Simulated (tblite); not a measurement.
Species: C3H8SSi.
Geometry (GFN2-xTB, Å), atoms numbered from 1 in this order:
```xyz
13
C3H8SSi angstrom
C     -1.1289    1.5118    0.6024
C     -1.1445    0.3319    0.0052
C     -0.4162   -0.8680    0.4967
Si     1.1839   -1.1531   -0.5094
S      2.4052    0.6018   -0.3114
H     -0.6135    1.6667    1.5373
H     -1.6488    2.3635    0.1987
H     -1.6768    0.2040   -0.9287
H     -1.0455   -1.7521    0.4006
H     -0.1657   -0.7481    1.5517
H      1.9661   -2.2506    0.0396
H      0.8765   -1.3410   -1.9245
H      1.4037    1.4337   -0.0546
```

Calculated harmonic vibrations of the isolated species, GFN2-xTB (tblite), most abundant isotopes, no scaling. The method is semi-empirical: single wavenumbers can be off by several per cent or more. Modes of hydrogen on silicon and sulfur can be 10 to 20 % off. One conformer, not necessarily the lowest.

Harmonic wavenumbers (cm⁻¹): 55.6, 87.1, 151.7, 182.1, 241.2, 410.7, 471.3, 503.6, 559.1, 600.8, 652.0, 733.9, 765.1, 776.7, 809.9, 886.5, 956.2, 1023.4, 1051.1, 1181.8, 1205.3, 1295.8, 1412.3, 1461.9, 1702.1, 2288.3, 2335.2, 2426.8, 2981.2, 2992.7, 3054.1, 3092.3, 3126.2.

A = 4242, B = 2086, C = 1509 MHz; mass 104.012 u (most abundant isotopes); point group C1, symmetry number 1.

Problem. What is the zero-point energy?

Solution. ½Σν̃ = 20737 cm⁻¹ = 248.07 kJ/mol.

Problem. Entropy at 400 K, 1 bar (ideal gas, RRHO, classical rotation)?

Solution. Translation 172.89, rotation 119.05, vibration 115.39: S = 407.3 J/(mol K).

Problem. And Cp and H(400 K) − H(0)?

Solution. Cp = 151.64 J/(mol K), of which vibrations give 118.38 (their classical limit is 33 R = 274.4); H(400 K) − H(0) = 37.49 kJ/mol without the zero-point energy, 24.19 from vibrations.

Problem. Blend soft modes into free rotors: weight 1/[1 + (100 cm⁻¹/ν̃)⁴] for the oscillator and the rest for a rotor with moment μB/(μ + B), μ = h/(8π²ν), B = 10⁻⁴⁴ kg m². What vibrational entropy results?

Solution. 106.70 J/(mol K) in place of 115.39, which changes −T·S at 400 K by +3.48 kJ/mol.

Problem. How do the functions run with temperature in this model?

Solution. 
```json
{"T (K)": "100", "S (J/(mol K))": "270.3", "Cp (J/(mol K))": "64.2", "H − H(0) (kJ/mol)": "4.81", "G − H(0) (kJ/mol)": "-22.23", "ln q(vib)": "1.16"}
{"T (K)": "200", "S (J/(mol K))": "323.6", "Cp (J/(mol K))": "93.8", "H − H(0) (kJ/mol)": "12.66", "G − H(0) (kJ/mol)": "-52.06", "ln q(vib)": "2.97"}
{"T (K)": "300", "S (J/(mol K))": "367.6", "Cp (J/(mol K))": "124.9", "H − H(0) (kJ/mol)": "23.62", "G − H(0) (kJ/mol)": "-86.66", "ln q(vib)": "4.78"}
{"T (K)": "500", "S (J/(mol K))": "443.6", "Cp (J/(mol K))": "173.2", "H − H(0) (kJ/mol)": "53.77", "G − H(0) (kJ/mol)": "-168.01", "ln q(vib)": "8.41"}
{"T (K)": "800", "S (J/(mol K))": "535.5", "Cp (J/(mol K))": "217.6", "H − H(0) (kJ/mol)": "112.96", "G − H(0) (kJ/mol)": "-315.43", "ln q(vib)": "13.54"}
{"T (K)": "1000", "S (J/(mol K))": "586.3", "Cp (J/(mol K))": "237.3", "H − H(0) (kJ/mol)": "158.55", "G − H(0) (kJ/mol)": "-427.72", "ln q(vib)": "16.67"}
```

q(vib) and H(0) count from the zero-point level.

Problem. What must be added to the electronic energy to get the Gibbs energy at 400 K and 1 bar?

Solution. ZPE + [H(400 K) − H(0)] − T·S = 248.07 + 37.49 − 162.93 = 122.63 kJ/mol.

Problem. Which modes carry the vibrational entropy at 400 K?

Solution. 55.6 cm⁻¹: 21.71; 87.1 cm⁻¹: 18.00; 151.7 cm⁻¹: 13.45; 182.1 cm⁻¹: 11.98; 241.2 cm⁻¹: 9.75; 410.7 cm⁻¹: 5.79 J/(mol K); the other 27 give 34.71 together.

Hindered rotation and anharmonicity are outside this model. Other conformers, if any are populated, would add a mixing term that is left out. The structure is chiral; the term R ln 2 for an equal mix with its mirror image is left out.

On an Arm Neoverse N1 with one thread, no GPU, shared host with 64 logical CPUs at a one-minute load of 59, this took 0.55 s wall. The figure is for the frequency step alone.
